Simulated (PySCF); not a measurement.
Species: C₄HFNO₂S (charge -1).
Bonds: O1–C2 (double), C2–O3, C2–C4, C4–N5 (aromatic), N5–C6 (aromatic), C6–F7, C6–C8 (aromatic), C8–S9 (aromatic), C4–S9 (aromatic). Hydrogens: H10 on C8.

A PySCF run (density fitting, gas phase, GFN2-xTB geometry) gave HOMO -4.52 eV, LUMO 4.29 eV.

**Question.** Which of these levels was it?
A. PBE0/pcSseg-1
B. OLYP/6-31G
C. KT2/ANO-RCC-VDZP
D. wB97X-D/def2-SVPD

**Answer.** D. It is wB97X-D/def2-SVPD. All candidates on this geometry:

```json
{"level and settings": "OLYP/6-31G", "kind": "GGA", "basis functions": "87", "SCF cycles": "19", "E (Eh)": "-855.9960", "HOMO (eV)": "0.00", "LUMO (eV)": "2.49"}
{"level and settings": "KT2/ANO-RCC-VDZP, grid level 4", "kind": "GGA", "basis functions": "135", "SCF cycles": "20", "E (Eh)": "-866.4875", "HOMO (eV)": "-0.86", "LUMO (eV)": "2.15"}
{"level and settings": "PBE0/pcSseg-1", "kind": "global hybrid", "basis functions": "165", "SCF cycles": "17", "E (Eh)": "-855.6360", "HOMO (eV)": "-2.24", "LUMO (eV)": "2.81"}
{"level and settings": "wB97X-D/def2-SVPD", "kind": "range-separated hybrid", "basis functions": "204", "SCF cycles": "16", "E (Eh)": "-855.7329", "HOMO (eV)": "-4.52", "LUMO (eV)": "4.29"}
```

The nearest other candidate, by the summed differences of HOMO and LUMO, is PBE0/pcSseg-1: its HOMO differs by +2.28 eV and its LUMO by -1.48 eV. wB97X-D ran without the empirical dispersion term, which would shift the total energy alone. Cycle counts include a coarse-grid stage where the run had one. KT2 was designed for NMR shieldings or shifts; total energies of different functionals aren't comparable. ANO-RCC sets were contracted for a scalar-relativistic Hamiltonian, but ran non-relativistically here. The HOMO energy is positive at OLYP/6-31G; such an orbital is held in place by the finite basis.

Shape of the structure used: `[O:1]=[C:2]([O-:3])[c:4]1[n:5][c:6]([F:7])[cH:8][s:9]1`: O1–C2–C4–N5 0°.

Wall-clock times with 10 atoms in the input: OLYP/6-31G NMR shielding, 51 s; PBE0/pcSseg-1 NMR shielding, 59 s; TDDFT wB97X-D/def2-SVPD, 95 s; KT2/ANO-RCC-VDZP NMR shielding, 5.4 min. They ran on one thread of AMD EPYC (where recorded). This isn't a like-for-like benchmark. Some hosts were shared with other jobs, which can slow a run.
